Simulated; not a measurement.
Geometry (Å), basis def2-QZVPPD:
```xyz
3

Be     0.00000     0.00000     0.00000
Cl     0.00000     0.00000    -1.80410
Cl     0.00000     0.00000     1.80410
```

Output of a run of the program:

```
WARN dft: RAYON_NUM_THREADS=1 ignored (pool sized by the plan → 1); use --threads N
Functional definition: HF
integrals: 0.12 GiB planned
307 factors; integrals over basis functions are off by at most 5.6e0 eV
467 factors; integrals over basis functions are off by at most 3.4e0 eV
mean field: 0.47 GiB planned
mean field evaluation 1: about -25402.1167 eV, gradient 8.5e0 eV
mean field evaluation 2: about -25402.8416 eV, gradient 3.5e0 eV
mean field evaluation 4: about -25403.0171 eV, gradient 6.5e-1 eV
mean field evaluation 8: about -25403.0337 eV, gradient 4.3e-2 eV
mean field evaluation 16: about -25403.0338 eV, gradient 4.8e-5 eV
mean field evaluation 32: about -25402.1167 eV, gradient 8.5e0 eV
mean field evaluation 64: about -25401.1377 eV, gradient 1.1e1 eV
mean field evaluation 96: about -25403.0465 eV, gradient 3.5e-1 eV
mean field evaluation 128: about -25402.6532 eV, gradient 2.1e0 eV
mean field evaluation 160: about -25403.3806 eV, gradient 2.8e0 eV
mean field evaluation 192: about -25403.5407 eV, gradient 1.9e0 eV
mean field -25403.87093210 eV, -933.5750373924 hartree, gradient 2.6e-6 eV, S^2 2.013562; 24 other end points of the search recorded, 0 dependent functions left out
11 core orbitals not correlated
reference -25403.87093210 eV, -933.5750373924 hartree; 9, 7 occupied and 174, 176 virtual orbitals, 467 factors
second order -11.55917145 eV of doubles, -0.00000000 eV of singles
Total energy: -25415.43010355 eV, -933.9998291081 hartree
```

### Question
Write an input that produces this run.

### Answer
One answer among several that fit: 
```yaml
crystal:
  periodic: [false, false, false]
  atoms:
    - {symbol: Be, position_ang: [0.00000000, 0.00000000, 0.00000000]}
    - {symbol: Cl, position_ang: [-0.00000000, -0.00000000, -1.80410498]}
    - {symbol: Cl, position_ang: [0.00000000, 0.00000000, 1.80410498]}
basis:
  gaussian:
    orbitals: def2-QZVPPD.json
    fitting: {mean_field: def2-universal-jkfit, correlation: def2-QZVPPD-RIFIT.json}
magnetization: {spin_polarized: true, initial_magnetization: 2}
correlation: {method: mp2, electrons: outside_noble_gas}
``` A basis named .json is the Basis Set Exchange file of that set.

Keys are those of the program.
